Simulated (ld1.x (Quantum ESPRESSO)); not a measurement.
calcium: RRKJ pseudisation with PBE, scalar-relativistic reference atom.

| Quantity | Value |
| --- | --- |
| Element | calcium (Ca) |
| Generator | ld1.x (Quantum ESPRESSO) 7.5 |
| Type | norm-conserving RRKJ (Kleinman–Bylander form) |
| Functional | PBE |
| Relativity | scalar-relativistic |
| Frozen core | [Ne] |
| Valence charge | 10 |
| Reference configuration | 3s2 3p6 3d0 4s2 4p0 |
| Partial waves | 3s (bound): rc 1.45 bohr; 3p (bound): rc 1.35 bohr; 3d (bound, empty): rc 2.85 bohr |
| Local potential | all-electron potential smoothed inside 1.15 bohr (lloc = -2) |
| Core correction | none |
| rho0 | 0.005 |

Occupied shells without a wave of their own: 4s. They enter only through the test configuration that unscreens the potential.

All-electron outer shells of the reference configuration (PBE, scalar-relativistic, ld1.x):

```tsv
shell	level (eV)	outermost node (bohr)	outermost maximum (bohr)
2s	-414.37	0.10	0.30
2p	-334.74	–	0.25
3s	-47.09	0.45	0.99
3p	-28.01	0.42	1.04
4s	-3.77	1.43	3.42
3d	-1.95	–	1.27
4p	-1.40	1.63	4.39
```

What the tests gave:

```json
{
  "Cutoffs needed": "70 Ry and 80 Ry (the cutoffs (Ry, on a coarse ladder) from which the occupation-weighted sum of valence levels, in a spherical-Bessel basis at the reference potential, stays within 10 and 1 mRy of its value at 400 Ry)",
  "Ghost test": "no extra level below or beside the all-electron valence levels (s, p, d, f tested) (spherical-Bessel basis up to 400 Ry, 20 bohr box)",
  "Largest excitation error": "+103 meV (all-electron minus pseudo) for 3s2 3p6 3d1 4s0 4p0, out of 7 test configurations"
}
```

Generation and tests took about 2.7 s on one core of a shared server CPU.
